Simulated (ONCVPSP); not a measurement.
Cutoff test, indium (In), ONCV

indium, optimised norm-conserving Vanderbilt (ONCV), made with ONCVPSP 4.0.1 (PBE, scalar-relativistic). Core [Ar] 3d10, reference 4s2 4p6 4d10 5s2 5p1. Waves: 4s+5s: rc 1.50 bohr, ncon 4, nbas 7, qcut 7.8 1/bohr, 2 projectors; 4p+5p: rc 1.50 bohr, ncon 5, nbas 9, qcut 11.3 1/bohr, 2 projectors; 4d: rc 1.60 bohr, ncon 3, nbas 7, qcut 11.2 1/bohr, 2 projectors, debl 2.3 Ha. Local part: polynomial inside 1.15 bohr (lpopt 5, dvloc0 -1 Ha). Core correction: none.

For each optimised wave give the share of its norm inside rc, the residual kinetic energy above qcut (Ha) and the cutoffs (Ha) for errors of 10, 1, 0.1 and 0.01 mHa per electron.

```json
{"wave": "4s", "norm inside rc": "0.974", "residual KE": "1.6e-05", "10 mHa": "15.9", "1 mHa": "22.6", "0.1 mHa": "26.9", "0.01 mHa": "37.1"}
{"wave": "5s", "norm inside rc": "0.086", "residual KE": "3.9e-05", "10 mHa": "9.6", "1 mHa": "22.4", "0.1 mHa": "28.1", "0.01 mHa": "49.4"}
{"wave": "4p", "norm inside rc": "0.943", "residual KE": "1.8e-07", "10 mHa": "17.8", "1 mHa": "39.2", "0.1 mHa": "48.1", "0.01 mHa": "54.7"}
{"wave": "5p", "norm inside rc": "0.028", "residual KE": "3.5e-08", "10 mHa": "11.8", "1 mHa": "17.7", "0.1 mHa": "40.0", "0.01 mHa": "49.4"}
{"wave": "4d", "norm inside rc": "0.821", "residual KE": "2.1e-09", "10 mHa": "29.5", "1 mHa": "37.1", "0.1 mHa": "43.6", "0.01 mHa": "49.2"}
{"wave": "d projector 2", "norm inside rc": "0.070", "residual KE": "4.2e-09", "10 mHa": "25.7", "1 mHa": "34.5", "0.1 mHa": "42.0", "0.01 mHa": "48.4"}
```

The occupied waves need 39 Ha and 48 Ha for 1 and 0.1 mHa. 1 of 4 tests not solved or not reliable.

Timing: the ONCVPSP run behind this took 3.5 s of wall time on one thread (processor not recorded).
